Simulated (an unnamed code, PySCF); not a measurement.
This PySCF input computes a PBE0/def2-TZVPD energy:

```python
from pyscf import gto, scf, dft

mol = gto.M(
    atom='''
    O    -1.08396401   -0.68875918   -0.14388065
    C    -0.05368150    0.01001548    0.00447233
    O    -0.24401730    1.19658453    0.32287183
    O     1.14037887   -0.53279095   -0.17912323
    H     1.82290855    0.13963195   -0.02577764
    ''',
    basis='def2-tzvpd',
    charge=0,
    spin=1,
    verbose=4,
)

mf = dft.UKS(mol, xc='pbe0').density_fit(auxbasis='def2-universal-jkfit')
mf.grids.level = 3
mf.conv_tol = 1e-9
mf.max_cycle = 100
mf.max_memory = 1500
mf.kernel()
if not mf.converged:
    mf = mf.newton()
    mf.kernel(mf.make_rdm1())
for _ in range(2):
    mo, _, stable, _ = mf.stability(return_status=True)
    if stable:
        break
    mf.kernel(mf.make_rdm1(mo, mf.mo_occ))
mf.analyze()
```

Write an input for the same energy in the unnamed code and say what it gives.


Unnamed-code input:
```yaml
crystal:
  periodic: [false, false, false]
  atoms:
    - {symbol: O, position_ang: [-1.08396401, -0.68875918, -0.14388065]}
    - {symbol: C, position_ang: [-0.05368150, 0.01001548, 0.00447233]}
    - {symbol: O, position_ang: [-0.24401730, 1.19658453, 0.32287183]}
    - {symbol: O, position_ang: [1.14037887, -0.53279095, -0.17912323]}
    - {symbol: H, position_ang: [1.82290855, 0.13963195, -0.02577764]}
basis:
  gaussian:
    orbitals: def2-TZVPD
hamiltonian:
  xc: {name: PBE0}
magnetization: {spin_polarized: true, initial_magnetization: 1}
output: {forces: true}
```
It gives -264.16956 Eh, and PySCF -264.16958 Eh, a difference of 0.02 mEh, from the treatment of integrals and grids.

It need not be the lowest isomer of its formula.
